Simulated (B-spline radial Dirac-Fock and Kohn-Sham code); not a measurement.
# EELS cross sections of the Pt N7 (4f7/2) edge

System: the Pt atom, configuration [Xe] 4f14 5d9 6s1. Method: the first Born approximation with generalised oscillator strengths from a Dirac-Hartree-Slater potential (longitudinal and transverse terms; continuum final states only, so no white lines or fine structure). Computed with a B-spline atomic structure program. The edge is taken at 71.20 eV (tabulated value).

Generalised oscillator strength df/dE of the whole subshell in 10⁻³ per eV, against momentum transfer:

| q (1/a₀) | 3 eV above | 30 eV above | 100 eV above | 300 eV above |
| --- | --- | --- | --- | --- |
| 0.0400 | 2.73 | 3.12 | 16.3 | 23.8 |
| 0.0695 | 2.73 | 3.12 | 16.3 | 23.8 |
| 0.121 | 2.72 | 3.14 | 16.2 | 23.8 |
| 0.210 | 2.70 | 3.20 | 16.2 | 23.7 |
| 0.365 | 2.65 | 3.38 | 15.9 | 23.7 |
| 0.634 | 2.49 | 3.84 | 15.2 | 23.6 |
| 1.10 | 2.03 | 4.71 | 13.3 | 23.1 |
| 1.91 | 1.05 | 4.79 | 9.56 | 21.2 |
| 3.33 | 0.299 | 2.08 | 4.78 | 13.5 |
| 5.78 | 0.173 | 0.473 | 1.03 | 2.83 |
| 10.0 | 0.0205 | 0.0538 | 0.119 | 0.423 |
| 17.5 | 0.00261 | 0.00741 | 0.0156 | 0.0345 |
| 30.3 | 3.39e-05 | 0.000128 | 0.000325 | 0.000764 |

As q goes to zero the values tend to the optical oscillator strength. At 300 eV above the edge the largest value on this grid is at q = 0.0400 per a₀; a free electron at rest would take up the loss of 371 eV at q = 5.22 per a₀, where the Bethe ridge forms once the loss is well above the edge energy.
